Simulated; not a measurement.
Ideal-gas functions of CH$_{4}$BFO$_{2}$, SMILES `OBOCF` at 400 K and 1 bar, from a frequency run at PBE0-D4/def2-TZVP.

Molar mass 77.85 g/mol, point group C1 (symmetry number 1), electronic degeneracy 1, moments of inertia 26.81, 205.499, 212.23 u Å². Harmonic wavenumbers (cm⁻¹, unscaled): 83, 135, 286, 441, 586, 632, 920, 956, 1066, 1082, 1169, 1175, 1255, 1317, 1422, 1476, 1529, 2639, 3053, 3124, 3856.

Use S(trans) = R[1.5 ln M + 2.5 ln T − 1.1517]; rotational temperatures θ = 24.2544 K / I; S(rot) = R[ln(√π/σ · √(T³/θAθBθC)) + 1.5]; for each mode x = 1.438777 ν̃/T, S = R[x/(eˣ − 1) − ln(1 − e⁻ˣ)] and H = RT x/(eˣ − 1); 1 cm⁻¹ = 0.0119627 kJ/mol; R = 8.31446 J/(mol·K).

**Question.** By hand: the entropy, in J/(mol·K).

**Answer.** Translation 169.3. Rotation: θ = 0.9047, 0.118, 0.1143 K, giving 110.3. Vibration, mode by mode: 18.40, 14.40, 8.44, 5.30, 3.50, 3.07, 1.35, 1.22, 0.89, 0.85, 0.65, 0.64, 0.51, 0.42, 0.31, 0.26, 0.22, 0.01, 0.00, 0.00, 0.00, in all 60.4. Electronic 0.0. Sum 340.0 J/(mol·K).

**Question.** By hand: H − E and G − E in kJ/mol, counted from the electronic energy.

**Answer.** Zero-point energy ½ × 28202 × 0.0119627 = 168.7; thermal vibration 12.9; translation, rotation and pV give 4 RT = 13.3. H − E = 194.9 kJ/mol, and G − E = 194.9 − 400 × 340.0/1000 = 58.9 kJ/mol.

Vibration gives 18 % of the entropy, 32.8 J/(mol·K) of it from the modes under 150 cm⁻¹: soft modes count most, and the harmonic formula is weakest for them. The sum counts one conformer and one mirror image; others add a mixing term.

Wall times of runs on this molecule (9 atoms): PBE0-D4/def2-TZVP relaxation, 26 s; PBE0-D4/def2-TZVP vibrational analysis, 1.8 min. They ran on 2 threads of Arm Neoverse V2. The hosts were shared, so the times are rough. The program was a development build.
